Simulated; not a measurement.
Md23+, 78 electrons, occupied as [Xe] 4f14 5d10. Method: Dirac Kohn-Sham, PBE, spin-unpolarised, spherical densities, point nucleus; computed with a radial shooting solver on a logarithmic mesh with Libxc functionals.

Unscreened Slater integrals over Kohn-Sham orbitals (hartree). Large and small components are both included. Empty in this configuration: 6s1/2.

integral,value
"F0(5d5/2,5d5/2)",1.3245
"F2(5d5/2,5d5/2)",0.70404
"F4(5d5/2,5d5/2)",0.48628
"F0(5d5/2,5d3/2)",1.3429
"F2(5d5/2,5d3/2)",0.71235
"G2(5d5/2,5d3/2)",0.70899
"G4(5d5/2,5d3/2)",0.48984
"F0(5d5/2,5p3/2)",1.3753
"F2(5d5/2,5p3/2)",0.72976
"G1(5d5/2,5p3/2)",0.92314
"G3(5d5/2,5p3/2)",0.58861
"F0(5d5/2,5p1/2)",1.4396
"G3(5d5/2,5p1/2)",0.53558
"F0(5d5/2,6s1/2)",1.0438
"G2(5d5/2,6s1/2)",0.18915
"F0(5d3/2,5d3/2)",1.3624
"F2(5d3/2,5d3/2)",0.72302
"F0(5d3/2,5p3/2)",1.3967
"F2(5d3/2,5p3/2)",0.74384
"G1(5d3/2,5p3/2)",0.94435
"G3(5d3/2,5p3/2)",0.60327
"F0(5d3/2,5p1/2)",1.4659
"G1(5d3/2,5p1/2)",0.89861
"F0(5d3/2,6s1/2)",1.0512
"G2(5d3/2,6s1/2)",0.17157
"F0(5p3/2,5p3/2)",1.4348
"F2(5p3/2,5p3/2)",0.77264
"F0(5p3/2,5p1/2)",1.5116
"G2(5p3/2,5p1/2)",0.74364
"F0(5p3/2,6s1/2)",1.0642
"G1(5p3/2,6s1/2)",0.12971
"F0(5p1/2,5p1/2)",1.6110
"F0(5p1/2,6s1/2)",1.0913
"G1(5p1/2,6s1/2)",0.10215
"F0(6s1/2,6s1/2)",0.91673

Time and hardware: the run behind this needed 0.19 s of wall time on one thread (processor not recorded).
